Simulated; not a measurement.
# A relaxation, step by step

C₂H₇GaO, closed shell, PBE0-D4/def2-TZVP. Settings:

```yaml
hamiltonian: {xc: pbe0, dispersion: d4}
relax: {f_tol: 0.005, max_steps: 200}
```

Start, a step off a saddle point along its unstable mode:

```json
{"atom": "Ga1", "x (Å)": "-0.6249", "y (Å)": "-0.5863", "z (Å)": "1.8121"}
{"atom": "C2", "x (Å)": "1.4277", "y (Å)": "-0.1020", "z (Å)": "-0.3268"}
{"atom": "O3", "x (Å)": "-1.5740", "y (Å)": "0.1044", "z (Å)": "0.2881"}
{"atom": "C4", "x (Å)": "-1.1922", "y (Å)": "0.4845", "z (Å)": "-0.8394"}
{"atom": "H5", "x (Å)": "0.4714", "y (Å)": "0.1512", "z (Å)": "-0.4327"}
{"atom": "H6", "x (Å)": "-1.6198", "y (Å)": "-0.9276", "z (Å)": "3.0163"}
{"atom": "H7", "x (Å)": "1.7500", "y (Å)": "0.4931", "z (Å)": "0.5706"}
{"atom": "H8", "x (Å)": "1.9585", "y (Å)": "0.1840", "z (Å)": "-1.2314"}
{"atom": "H9", "x (Å)": "1.7519", "y (Å)": "-1.1638", "z (Å)": "-0.0927"}
{"atom": "H10", "x (Å)": "-1.2695", "y (Å)": "-0.2032", "z (Å)": "-1.7024"}
{"atom": "H11", "x (Å)": "-1.0790", "y (Å)": "1.5657", "z (Å)": "-1.0617"}
```

| step | energy less the last (meV) | largest force component (eV/Å) |
| --- | --- | --- |
| 1 | 1294.5 | 6.073 |
| 6 | 92.8 | 0.424 |
| 11 | 46.7 | 0.051 |
| 16 | 41.0 | 0.033 |
| 21 | 29.4 | 0.287 |
| 26 | 17.9 | 0.105 |
| 31 | 13.9 | 0.053 |
| 36 (rejected trial) | 67.8 | 1.119 |
| 41 | 4.3 | 0.179 |
| 46 | 1.5 | 0.040 |
| 51 | 0.9 | 0.036 |
| 56 | 0.6 | 0.041 |
| 61 | 0.3 | 0.033 |
| 66 | 0.1 | 0.013 |
| 71 (rejected trial) | 0.0 | 0.034 |
| 74 | 0.0 | 0.002 |

Step 11, positions (Å) and forces (eV/Å):

| atom | x | y | z | Fx | Fy | Fz |
| --- | --- | --- | --- | --- | --- | --- |
| Ga1 | -1.014 | -0.795 | 2.398 | -0.023 | 0.003 | -0.005 |
| C2 | 2.123 | -0.089 | -0.523 | -0.010 | -0.007 | -0.011 |
| O3 | -1.729 | 0.101 | 0.473 | -0.021 | 0.020 | -0.046 |
| C4 | -1.741 | 0.503 | -0.668 | 0.043 | -0.005 | 0.051 |
| H5 | 1.036 | -0.017 | -0.524 | 0.011 | -0.007 | 0.008 |
| H6 | -2.638 | -0.744 | 2.808 | 0.022 | -0.001 | -0.006 |
| H7 | 2.520 | 0.560 | 0.256 | 0.004 | 0.004 | 0.008 |
| H8 | 2.517 | 0.215 | -1.493 | 0.002 | -0.002 | -0.001 |
| H9 | 2.409 | -1.119 | -0.314 | 0.000 | 0.009 | -0.003 |
| H10 | -1.849 | -0.190 | -1.517 | -0.012 | -0.002 | 0.003 |
| H11 | -1.634 | 1.575 | -0.895 | -0.015 | -0.012 | 0.003 |

Step 31, positions (Å) and forces (eV/Å):

| atom | x | y | z | Fx | Fy | Fz |
| --- | --- | --- | --- | --- | --- | --- |
| Ga1 | -1.207 | -0.890 | 2.379 | -0.002 | -0.005 | 0.000 |
| C2 | 1.997 | -0.111 | -0.487 | -0.016 | 0.013 | 0.007 |
| O3 | -1.644 | 0.186 | 0.476 | -0.007 | 0.014 | 0.009 |
| C4 | -1.485 | 0.552 | -0.666 | 0.016 | -0.010 | -0.007 |
| H5 | 1.304 | -0.440 | 0.292 | 0.029 | 0.021 | -0.045 |
| H6 | -2.849 | -0.740 | 2.654 | 0.001 | -0.001 | -0.002 |
| H7 | 2.485 | 0.812 | -0.172 | -0.030 | -0.029 | -0.016 |
| H8 | 1.464 | 0.063 | -1.425 | 0.027 | -0.014 | 0.053 |
| H9 | 2.751 | -0.882 | -0.644 | -0.017 | 0.010 | -0.004 |
| H10 | -1.535 | -0.157 | -1.506 | -0.001 | 0.005 | 0.003 |
| H11 | -1.282 | 1.608 | -0.901 | -0.001 | -0.003 | 0.000 |

Step 41, positions (Å) and forces (eV/Å):

```csv
atom,x,y,z,Fx,Fy,Fz
Ga1,-1.272,-1.063,2.316,-0.017,0.012,-0.015
C2,1.933,-0.147,-0.524,0.073,0.030,-0.013
O3,-1.507,0.433,0.608,0.001,0.037,-0.179
C4,-1.380,0.647,-0.576,0.072,-0.034,0.129
H5,1.322,-0.564,0.279,0.015,0.017,-0.008
H6,-2.907,-0.779,2.542,0.011,-0.006,0.000
H7,2.073,0.925,-0.362,-0.026,-0.113,-0.017
H8,1.451,-0.315,-1.490,0.038,0.010,0.046
H9,2.909,-0.640,-0.524,-0.103,0.052,-0.009
H10,-1.476,-0.158,-1.325,-0.016,0.063,0.049
H11,-1.146,1.661,-0.944,-0.048,-0.069,0.017
```

Last step (74):

Ga1  (-1.251, -1.038, 2.308)
C2  (1.903, -0.217, -0.556)
O3  (-1.510, 0.563, 0.687)
C4  (-1.339, 0.773, -0.490)
H5  (1.344, -0.523, 0.329)
H6  (-2.924, -0.968, 2.367)
H7  (1.830, 0.864, -0.687)
H8  (1.511, -0.723, -1.439)
H9  (2.951, -0.488, -0.427)
H10  (-1.264, -0.046, -1.222)
H11  (-1.252, 1.802, -0.871)
(Å)

The run took about 3.5 min on 4 CPU threads of an Arm Neoverse V1 (shared host).
